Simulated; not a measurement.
Isoelectronic series with 9 electrons, each ion in its NIST ground configuration. All-electron calculation, scalar-relativistic Kohn-Sham, PBE, spin-polarised, spherical densities, finite nucleus; open shells are filled with parallel spins first (spin-orbit coupling, left out, can overturn this in heavy ions); Fermi nuclear charge, rms radius of each element as measured or else 0.836 A^(1/3) + 0.57 fm. Program: a radial shooting solver on a logarithmic mesh with Libxc functionals. Total energies (hartree) and mean radii <r> (bohr):

ion	configuration	E (hartree)	2p down	2p up	2s down
F	[He] 2s2 2p5	-99.75930	1.127	1.089	1.010
Cl8+	[He] 2s2 2p5	-433.58303	0.3875	0.3855	0.4299
Mn16+	[He] 2s2 2p5	-1012.18333	0.2374	0.2368	0.2711
As24+	[He] 2s2 2p5	-1841.08781	0.1709	0.1705	0.1969
Nb32+	[He] 2s2 2p5	-2928.66083	0.1331	0.1329	0.1537
In40+	[He] 2s2 2p5	-4286.38729	0.1086	0.1085	0.1252
La48+	[He] 2s2 2p5	-5929.5094	0.09145	0.09135	0.1048
Tb56+	[He] 2s2 2p5	-7877.9755	0.07867	0.07860	0.08948
Ta64+	[He] 2s2 2p5	-10157.7975	0.06877	0.06872	0.07737
Tl72+	[He] 2s2 2p5	-12803.5047	0.06085	0.06080	0.06749
Ac80+	[He] 2s2 2p5	-15860.9512	0.05434	0.05431	0.05918
Bk88+	[He] 2s2 2p5	-19393.4571	0.04889	0.04886	0.05202
Db96+	[He] 2s2 2p5	-23489.9207	0.04424	0.04422	0.04568

Timing: 13 timed runs behind this needed 0.07 to 0.09 s of wall time each (median 0.08 s), on one thread (processor not recorded).
